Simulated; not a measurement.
Consider the substitution at a C–C bond: `COC(=O)C(=O)OC` + CH₃OH → `COC(=O)OC` + `COC=O`.

Program: an electronic-structure code. Geometries: PBE0-D4/def2-TZVP. ΔE: electronic, gas phase. CBS: MP2 limit from def2 TZ/QZ plus the TZ coupled-cluster correction, frozen cores. This one scheme is used for every species. Functionals use def2-TZVPP. B3LYP here is the variant with VWN-RPA as its local correlation; programs differ in this. HSE06 is defined as in plane-wave codes. Each species was taken in one conformer, which may not be the lowest.

```json
{"level": "LDA (SPW92)", "ΔE (kcal/mol)": "-12.8", "difference from CCSD(T)/CBS": "-1.5"}
{"level": "PBE-D4", "ΔE (kcal/mol)": "-11.1", "difference from CCSD(T)/CBS": "0.2"}
{"level": "revPBE-D4", "ΔE (kcal/mol)": "-10.6", "difference from CCSD(T)/CBS": "0.7"}
{"level": "BLYP-D4", "ΔE (kcal/mol)": "-11.0", "difference from CCSD(T)/CBS": "0.3"}
{"level": "r2SCAN-D4", "ΔE (kcal/mol)": "-12.3", "difference from CCSD(T)/CBS": "-1.0"}
{"level": "B97M-V", "ΔE (kcal/mol)": "-12.4", "difference from CCSD(T)/CBS": "-1.1"}
{"level": "PBE0-D4", "ΔE (kcal/mol)": "-12.2", "difference from CCSD(T)/CBS": "-0.9"}
{"level": "B3LYP-D4", "ΔE (kcal/mol)": "-12.0", "difference from CCSD(T)/CBS": "-0.7"}
{"level": "r2SCANh-D4", "ΔE (kcal/mol)": "-12.6", "difference from CCSD(T)/CBS": "-1.3"}
{"level": "r2SCAN0-D4", "ΔE (kcal/mol)": "-13.2", "difference from CCSD(T)/CBS": "-1.9"}
{"level": "HSE06-D4", "ΔE (kcal/mol)": "-12.2", "difference from CCSD(T)/CBS": "-0.9"}
{"level": "BHLYP-D4", "ΔE (kcal/mol)": "-13.7", "difference from CCSD(T)/CBS": "-2.4"}
{"level": "ωB97X-V", "ΔE (kcal/mol)": "-12.9", "difference from CCSD(T)/CBS": "-1.6"}
{"level": "B2PLYP", "ΔE (kcal/mol)": "-12.3", "difference from CCSD(T)/CBS": "-1.0"}
{"level": "PBE-QIDH", "ΔE (kcal/mol)": "-12.9", "difference from CCSD(T)/CBS": "-1.6"}
{"level": "PBE", "ΔE (kcal/mol)": "-11.4", "difference from CCSD(T)/CBS": "-0.1"}
{"level": "revPBE", "ΔE (kcal/mol)": "-11.0", "difference from CCSD(T)/CBS": "0.3"}
{"level": "r2SCAN", "ΔE (kcal/mol)": "-12.5", "difference from CCSD(T)/CBS": "-1.2"}
{"level": "PBE0", "ΔE (kcal/mol)": "-12.5", "difference from CCSD(T)/CBS": "-1.2"}
{"level": "B3LYP", "ΔE (kcal/mol)": "-12.5", "difference from CCSD(T)/CBS": "-1.2"}
{"level": "r2SCANh", "ΔE (kcal/mol)": "-12.8", "difference from CCSD(T)/CBS": "-1.5"}
{"level": "r2SCAN0", "ΔE (kcal/mol)": "-13.4", "difference from CCSD(T)/CBS": "-2.1"}
{"level": "HSE06", "ΔE (kcal/mol)": "-12.5", "difference from CCSD(T)/CBS": "-1.2"}
{"level": "BHLYP", "ΔE (kcal/mol)": "-14.2", "difference from CCSD(T)/CBS": "-2.9"}
{"level": "CAM-B3LYP", "ΔE (kcal/mol)": "-13.4", "difference from CCSD(T)/CBS": "-2.1"}
{"level": "LC-ωPBE", "ΔE (kcal/mol)": "-13.1", "difference from CCSD(T)/CBS": "-1.8"}
{"level": "RPA@PBE/def2-TZVPP", "ΔE (kcal/mol)": "-11.0", "difference from CCSD(T)/CBS": "0.3"}
{"level": "MP2/def2-SVP", "ΔE (kcal/mol)": "-13.1", "difference from CCSD(T)/CBS": "-1.8"}
{"level": "CCSD/def2-SVP", "ΔE (kcal/mol)": "-14.1", "difference from CCSD(T)/CBS": "-2.8"}
{"level": "HF/def2-TZVPP", "ΔE (kcal/mol)": "-16.8", "difference from CCSD(T)/CBS": "-5.5"}
{"level": "MP2/def2-TZVPP", "ΔE (kcal/mol)": "-11.4", "difference from CCSD(T)/CBS": "-0.1"}
{"level": "SCS-MP2/def2-TZVPP", "ΔE (kcal/mol)": "-11.6", "difference from CCSD(T)/CBS": "-0.3"}
{"level": "CCSD/def2-TZVPP", "ΔE (kcal/mol)": "-12.5", "difference from CCSD(T)/CBS": "-1.2"}
{"level": "CCSD(T)/def2-TZVPP", "ΔE (kcal/mol)": "-11.8", "difference from CCSD(T)/CBS": "-0.5"}
{"level": "HF/def2-QZVPP", "ΔE (kcal/mol)": "-16.6", "difference from CCSD(T)/CBS": "-5.3"}
{"level": "MP2/def2-QZVPP", "ΔE (kcal/mol)": "-11.1", "difference from CCSD(T)/CBS": "0.2"}
{"level": "SCS-MP2/def2-QZVPP", "ΔE (kcal/mol)": "-11.3", "difference from CCSD(T)/CBS": "0.0"}
{"level": "HF/CBS(def2)", "ΔE (kcal/mol)": "-16.6", "difference from CCSD(T)/CBS": "-5.3"}
{"level": "MP2/CBS(def2)", "ΔE (kcal/mol)": "-10.9", "difference from CCSD(T)/CBS": "0.4"}
{"level": "CCSD/CBS(def2)", "ΔE (kcal/mol)": "-12.0", "difference from CCSD(T)/CBS": "-0.7"}
{"level": "CCSD(T)/CBS", "ΔE (kcal/mol)": "-11.3", "difference from CCSD(T)/CBS": "0"}
```

Largest T1 diagnostic among the species: 0.016.

Leaving LDA and LC-ωPBE aside and taking each functional with its dispersion term where it has one, the values spread over 3.1 kcal/mol, from BHLYP-D4 to revPBE-D4. LDA lies −1.4 kcal/mol from PBE without D4. At CCSD(T), def2-SVP lies −2.3 kcal/mol from the extrapolated value and def2-TZVPP −0.5 kcal/mol.

CCSD(T)/CBS has its own doubt, a few kJ/mol and more with outer-core shells, so smaller differences from it don't rank the levels.

Wall times of runs on species here (6 to 14 atoms): revPBE-D4/def2-TZVPP single point (4 runs), 1 to 3.7 s each on 2 to 4 threads, plus one NVIDIA H100 GPU for one of the runs; BHLYP-D4/def2-TZVPP single point (4 runs), 1.3 to 4.9 s each on 2 to 4 threads, plus one NVIDIA H100 GPU for one of the runs; r2SCAN0-D4/def2-TZVPP single point (4 runs), 2.1 to 3.2 s each on 2 to 4 threads, plus one NVIDIA H100 GPU for one of the runs; LC-wPBE/def2-TZVPP single point, 3.4 s on one NVIDIA H100 GPU, with 2 threads; MP2/def2-QZVPP single point (3 runs), 6.5 to 12 s each on 2 to 4 threads, plus one NVIDIA H100 GPU for one of the runs; CCSD(T)/def2-QZVPP single point, 87 s on 2 threads. They ran on AMD EPYC 7R13 or AMD EPYC 9R45 (where recorded). Some hosts and some GPUs were shared, so the times are rough. The program was a development build.
